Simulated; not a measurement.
Consider the formal exchange of groups at the Se–C bond: `[SeH]C1CCS1` + `C=C(F)[SiH3]` → `C=C(F)[SiH2][SeH]` + `C1CSC1`.

Calculated with an electronic-structure code (gas phase, PBE0-D4/def2-TZVP geometries, no zero-point term in ΔE). CCSD(T)/CBS adds triple-zeta CCSD(T) − MP2 to the extrapolated MP2 energy (def2 sets, frozen cores). DFT in def2-TZVPP. For Se outer-core shells are correlated without core-valence functions, which leaves a few kJ/mol of doubt a bond. Scalar relativity is left out up to krypton. One conformer a species, not always the lowest.

CCSD(T)/CBS gives -100.5 kJ/mol.

(1) Another level gave -105.2 kJ/mol. Which?
A. PBE0-D4/def2-TZVPP
B. HF/def2-TZVPP
C. ωB97X-V/def2-TZVPP
D. SCS-MP2/def2-TZVPP

Largest T1 diagnostic among the species: 0.013.

## Answers

(1) A. PBE0-D4 -105.2, ωB97X-V -101.1, HF/def2-TZVPP -110.9, SCS-MP2/def2-TZVPP -94.3 kJ/mol.

In def2-TZVPP, CCSD(T) changes the Hartree–Fock value by +14.5 kJ/mol (the triples alone add +2.8 kJ/mol) and MP2 changes it by +15.4 kJ/mol. From PBE to PBE0 (25 % exact exchange), in def2-TZVPP and without D4, ΔE moves by −5.1 kJ/mol. The D4 term adds +4.5 kJ/mol with B3LYP and +2.1 kJ/mol with PBE0; it sums over pairs of atoms, weighted by their polarisabilities, and B3LYP, whose exchange is more repulsive, gets the larger term.

CCSD(T)/CBS has its own doubt, a few kJ/mol and more with outer-core shells, so smaller differences from it don't rank the levels.

B3LYP here is the variant with VWN-RPA as its local correlation; programs differ in this.

Wall-clock times of runs on species here (9 to 11 atoms): PBE0-D4/def2-TZVPP single point (4 runs), 1.9 to 4 s each; wB97X-V/def2-TZVPP single point (4 runs), 4.9 to 10 s each; CCSD(T)/def2-TZVPP single point (4 runs), 20 s to 4.4 min each; PBE0-D4/def2-TZVP vibrational analysis (3 runs), 51 s to 2 min each. They ran on 2 to 4 threads of various Arm Neoverse and Intel Xeon processors. The hosts were shared, so the times are rough. The program was a development build.
